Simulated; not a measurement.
Ionisation ladder of sulfur, from S3+ to S13+. Each ion is in the ground configuration listed by NIST, and IE = E(next ion) - E(this ion). Calculated with a radial shooting solver on a logarithmic mesh with Libxc functionals: non-relativistic Kohn-Sham, PBE, spin-polarised, spherical densities, point nucleus; open shells are filled with parallel spins first.

| species | configuration | E (hartree) | IE, Delta-SCF (eV) | -e(HOMO) (eV) | HOMO | <r> HOMO (bohr) | IE, NIST (eV) | kind | error (eV) |
|---|---|---|---|---|---|---|---|---|---|
| S3+ | [Ne] 3s2 3p1 | -395.42611 | 47.207 | 40.994 | 3p up | 1.66 | 47.22 | semi-emp. | -0.015 |
| S4+ | [Ne] 3s2 | -393.69128 | 72.359 | 65.745 | 3s | 1.47 | 72.595 | exp. | -0.235 |
| S5+ | [Ne] 3s1 | -391.03214 | 88.551 | 81.630 | 3s up | 1.41 | 88.053 | exp. | +0.498 |
| S6+ | [Ne] | -387.77794 | 281.30 | 258.01 | 2p | 0.436 | 280.95 | exp. | +0.3 |
| S7+ | [He] 2s2 2p5 | -377.44048 | 329.14 | 304.92 | 2p down | 0.422 | 328.79 | exp. | +0.3 |
| S8+ | [He] 2s2 2p4 | -365.34498 | 378.30 | 353.58 | 2p down | 0.408 | 379.8 | semi-emp. | -1.5 |
| S9+ | [He] 2s2 2p3 | -351.44261 | 448.77 | 420.92 | 2p up | 0.390 | 447.7 | semi-emp. | +1.1 |
| S10+ | [He] 2s2 2p2 | -334.95046 | 505.56 | 476.93 | 2p up | 0.378 | 504.6 | semi-emp. | +1.0 |
| S11+ | [He] 2s2 2p1 | -316.37152 | 563.29 | 534.36 | 2p up | 0.368 | 564.41 | semi-emp. | -1.1 |
| S12+ | [He] 2s2 | -295.67113 | 646.93 | 624.24 | 2s | 0.414 | 652.0 | semi-emp. | -5.0 |
| S13+ | [He] 2s1 | -271.89687 | 705.68 | 682.57 | 2s up | 0.406 | 706.99 | theory | -1.3 |

Reference values: NIST Atomic Spectra Database (exp. = measured, semi-emp. = semi-empirical, theory = theoretical value adopted there). Errors are taken from the NIST values before rounding. The ionisation energy per charge of the ion left behind rises most, in proportion, at S6+ ([Ne]), from 14.759 to 40.185 eV. Against the entries that are not theoretical the mean signed error is 0.0 % and the largest -0.8 %. Relativity is left out here; it binds the outer s electron of S13+ more strongly by about 2.5 eV or 0.35 % (one-electron estimate). Open shells are spherical and high-spin; term and fine-structure splittings are not resolved.

Timing: 12 timed runs behind this took 0.03 to 2.7 s of wall time each (median 0.06 s), on one thread (processor not recorded).
